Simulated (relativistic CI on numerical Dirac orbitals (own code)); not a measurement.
# Energy levels of Rn LXXI

Calculated at this level of theory: Dirac-Coulomb-Breit CI, separate exchange-only KLI orbitals for each configuration, a model potential for QED, unscaled Slater integrals (own radial code, finite nucleus).

CI space (outside the closed core [Ne]): 3s²3p⁴, 3s²3p³3d, 3s3p⁵, 3p⁶, 3s3p⁴3d, 3s3p³3d², 3p⁵3d, 3s²3p²3d4p, 3s²3p³4s, 3s3p³3d4s, 3p⁵4s, 3s²3p³4p, 3p⁵4p, 3s²3p³4d, 3s²3p³4f, 3s3p⁴4s, 3p⁴3d4p, 3s3p⁴4p, 3s3p⁴4d, 3s3p⁴4f, 3s²3p³5s, 3s²3p³5p, 3s²3p²4s4p, 3s²3p³5d, 3s²3p³5f, 3s²3p³5g, 3s3p³4s², 3s3p⁴5s, 3s²3p²3d², 3s²3p3d³, 3s3p²3d³, 3s²3p3d²4s, 3s²3p3d²4p, 3s²3p3d²4d, 3p⁴3d², 3p³3d³, 3p³3d²4s, 3p³3d²4p, 3p³3d²4d, 3s²3p²3d4s, 3s3p²3d²4s, 3s²3p3d4s², 3s²3p3d4s4p, 3s²3p3d4s4d, 3p⁴3d4s, 3p³3d4s², 3p³3d4s4p, 3p³3d4s4d, 3s²3p²4s², 3s3p²3d4s², 3s²3p4s²4p, 3s²3p4s²4d, 3s²3p²4p², 3s²3p3d4p², 3s3p²3d4p², 3s²3p4s4p², 3s²3p4p³, 3s²3p4p²4d, 3s3p³4s4p, 3s3p²3d4s4p, 3s3p²4s²4p, 3s3p²4s4p², 3s3p²4s4p4d. Double excitations out of closed p, d and f shells are left out; levels of such configurations are missing from the list, as are those of other unlisted configurations, and high levels can miss mixing partners. These lack a partner that the ground configuration has and come out too high: 3s²3p³4f, 3s3p⁴4p, 3s3p⁴4d, 3s3p⁴4f, 3s²3p³5s.

The lowest level is 3s²3p⁴ ³P2, with 67 % of that term; Hund's rules for 3s²3p⁴ give ³P with J = 2, in agreement.

```csv
No.,Configuration,Term,J,E (10³ cm⁻¹),%,Next component (%),Landé g
1,3s²3p⁴,³P,2,0.0,67,32 ¹D,1.320
2,3s²3p⁴,¹S,0,196.9,65,35 ³P,
3,3p³(2P°)3d,³D°,2,2301.0,32,29 ³F°,1.039
4,3p³(2P°)3d,³D°,1,2389.8,35,27 ³P°,1.079
5,3p³(2P°)3d,³F°,3,2390.9,27,22 ³G°,1.067
6,3p³(2P°)3d,³P°,0,2391.5,64,25 ⁵D°,
7,3p³(2P°)3d,³F°,4,3636.4,51,24 ⁵D°,1.239
8,3p³(2D°)3d,³D°,2,3718.0,34,29 ³P°,1.215
9,3p³(2P°)3d,³D°,3,3894.7,46,20 ¹F°,1.206
10,3p³(4S°)3d,³D°,1,4012.5,33,29 ³P°,1.059
11,3p²(1S)3d²(3F),³F,2,4705.7,41,22 ⁵G,0.759
12,3p²(3P)3d²(1S),³P,0,4961.0,59,26 ⁵D,
13,3s²3p⁴,³P,1,5866.0,99,,1.484
14,3s²3p⁴,¹D,2,5955.7,67,32 ³P,1.140
15,3p²(1S)3d²(3F),³F,3,6097.1,33,21 ⁵G,1.066
16,3p²(1S)3d²(3P),³P,2,6205.5,23,19 ³F,1.159
17,3p²(1S)3d²(1G),¹G,4,6250.5,26,24 ³F,1.046
18,3p²(1S)3d²(3P),³P,1,6260.0,38,31 ⁵D,1.495
19,3p²(1S)3d²(3F),³F,4,7574.1,32,16 ³G,1.173
20,3p²(1S)3d²(3P),³P,2,7670.3,22,19 ³F,1.195
21,3s3p⁵,³P°,2,7760.0,85,7 3s²3p³3d ³P°,1.456
22,3p²(3P)3d²(1S),³P,0,7931.4,62,22 ¹S,
23,3s3p⁵,¹P°,1,7933.5,30,19 3s²3p³3d ⁵D°,1.180
24,3p³(2D°)3d,³F°,2,8066.1,44,30 ⁵D°,1.025
25,3p³(4S°)3d,⁵D°,0,8082.3,54,23 ³P°,
26,3p³(2D°)3d,³D°,1,8111.8,40,26 ⁵D°,1.013
27,3p³(2D°)3d,³G°,3,8143.6,36,26 ³F°,1.055
28,3p³(2D°)3d,³G°,4,8214.0,50,38 ¹G°,1.034
29,3p³(2P°)3d,³F°,2,8355.1,68,21 ¹D°,0.792
30,3p³(2D°)3d,³D°,3,8493.9,35,26 ¹F°,1.155
```

Energies count from the lowest computed level; ° marks odd parity. Percentages are summed over parent terms; the parents shown are those of the largest component, closed shells are left out there.

The mean weight of the leading LS term, summed over parents, in these 30 levels is 47 %, and that of the leading jj configuration (from the same eigenvectors) 96 %, so jj coupling describes them better and the LS labels are nominal.

At this charge energies of transitions that change n are usually good to better than 1 %, and those within a shell (Δn = 0) to a few per cent.

LS names give the leading component of a level, which can be under half, so a name can repeat, a term be missing and a line seem to break the LS rules.

The calculation behind this took 16 s of wall time on one thread of Arm Neoverse V1. The host was shared with other jobs, which can slow a run.
